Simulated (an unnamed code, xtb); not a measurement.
## Relative energy of two structures of CH4Ge2Si

We compare I, a singlet given by its coordinates, with II, a singlet given by its coordinates. Both are isolated molecules in the gas phase, relaxed with PBE0-D3(BJ)/def2-SVP.

I (Å):

```xyz
8

C    -1.1490   -0.1130   -0.6203
Ge   -0.4346    2.7083    1.1821
Ge   -0.2566    0.1277    1.2408
Si   -1.9382    1.5064   -0.1927
H    -1.7731   -1.0111   -0.7272
H    -0.3553   -0.0841   -1.3772
H    -3.3398    1.3178    0.3193
H     0.6859    1.5274    0.5386
```

Close contacts (Å): C1–Ge3 2.08, C1–Si4 1.85, Ge2–Ge3 2.59, Ge2–Si4 2.37, Ge3–Si4 2.60, C1–H5 1.10, C1–H6 1.10, Ge2–H8 1.75, Ge3–H8 1.83, Si4–H7 1.50.

II (Å):

```xyz
8

C    -0.2194   -0.2718   -0.0812
Ge   -1.2612    2.5983    0.4058
Ge   -0.4976    0.7213    1.7197
Si   -1.6891    0.6676   -0.7088
H     0.7593   -0.0305   -0.5137
H    -0.3352   -1.3602    0.0331
H    -2.9309   -0.1330   -0.9840
H    -2.3451    3.6919    0.5201
```

Close contacts (Å): C1–Ge3 2.08, C1–Si4 1.85, Ge2–Ge3 2.42, Ge2–Si4 2.27, C1–H5 1.10, C1–H6 1.10, Ge2–H8 1.54, Si4–H7 1.50.

Estimate E(II) − E(I) at the level CCSD(T)/def2-SVP + ΔMP2/def2-TZVPP.

Calculated at CCSD(T)/def2-SVP + ΔMP2/def2-TZVPP: E(II) − E(I) = +2.8 kcal/mol, so structure I lies lower.

How the difference moves with the method:

| level | geometry | E(II) − E(I) (kcal/mol) | departure from the last row (kcal/mol) | job, with rough time for the two |
| --- | --- | --- | --- | --- |
| PBE0-D3(BJ)/def2-SVP | PBE0-D3(BJ)/def2-SVP | +3.7 | +0.8 | optimisation, 86 s |
| HF/def2-SVP | PBE0-D3(BJ)/def2-SVP | +1.2 | −1.6 | part of the CCSD(T) run |
| MP2/def2-SVP | PBE0-D3(BJ)/def2-SVP | +0.9 | −2.0 | part of the CCSD(T) run |
| CCSD(T)/def2-SVP | PBE0-D3(BJ)/def2-SVP | +1.5 | −1.4 | single point |
| CCSD(T)/def2-SVP + ΔMP2/def2-TZVPP | PBE0-D3(BJ)/def2-SVP | +2.8 |  | single point, 55 s |

The levels shown agree on the order. The largest departure from CCSD(T)/def2-SVP + ΔMP2/def2-TZVPP is that of MP2/def2-SVP, 2.0 kcal/mol. Levels run at GFN2-xTB geometries aren't shown. The last row adds to CCSD(T) the change of the MP2 difference between the two basis sets, here +1.4 kcal/mol.

With harmonic frequencies from PBE0-D3(BJ)/def2-SVP (ideal gas, rigid rotor, one conformer each, 298.15 K, 1 atm): the zero-point term adds −0.1 kcal/mol; ΔH is +2.9 and ΔG +2.7 kcal/mol.

The correlated steps freeze 24 core orbitals; the filled d shell of Ge is correlated, in a basis made for valence electrons. Run with the unnamed code; the last row on 2 threads of Intel(R) Xeon(R) Platinum 8259CL CPU @ 2.50GHz (Skylake/Cascade Lake) on a shared host.

Timing: 14 timed runs behind this (inputs of 8 atoms), on 2 threads of Intel Xeon Platinum 8259CL (Skylake/Cascade Lake). The machines were shared with other jobs. The unnamed code was a development build.
